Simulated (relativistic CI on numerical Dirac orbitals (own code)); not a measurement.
Calculated at this level of theory: Dirac-Coulomb-Breit CI, separate exchange-only KLI orbitals for each configuration, model QED (radiative potential, 1s self-energy scaled to tabulated hydrogen-like ionisation energies), unscaled Slater integrals (own radial code, finite nucleus).

The strongest absorption lines from the ground level of an ion, among the configurations computed and to levels below about 598 eV (vacuum wavelength in Å, gf): 23.591 (0.066), 23.916 (0.47), 23.956 (0.3), 24.053 (0.48), 24.180 (0.17), 24.385 (0.082), 70.794 (1.9), 160.70 (0.4).

(1) Which ion is it?
A. Cm XXXVIII
B. Es XXXIX
C. Th XXX
D. Cm XXXVI

## Answers

(1) D. Cm XXXVI has 61 electrons and the ground level 4d¹⁰4f¹⁴5s ²S1/2; the strongest line goes to 4d¹⁰4f¹⁴5p ²P°3/2. The pattern of lines fixes the number of electrons, and along that sequence the line energies rise steadily with the charge (about as its square where n changes within one kind of shell, about linearly where n is kept but much faster in heavy ions where fine structure, which grows about as Z⁴, sets the gap, and irregularly where shells cross), which fixes Z. Configurations outside the model, such as inner-shell arrays, can give stronger lines. At this charge energies of transitions that change n are usually good to better than 1 %, and those within a shell (Δn = 0) to a few per cent.

LS names give the leading component of a level, which can be under half, so a name can repeat, a term be missing and a line seem to break the LS rules.

Time and hardware: the run behind this took 1.3 s on one thread (processor not recorded).
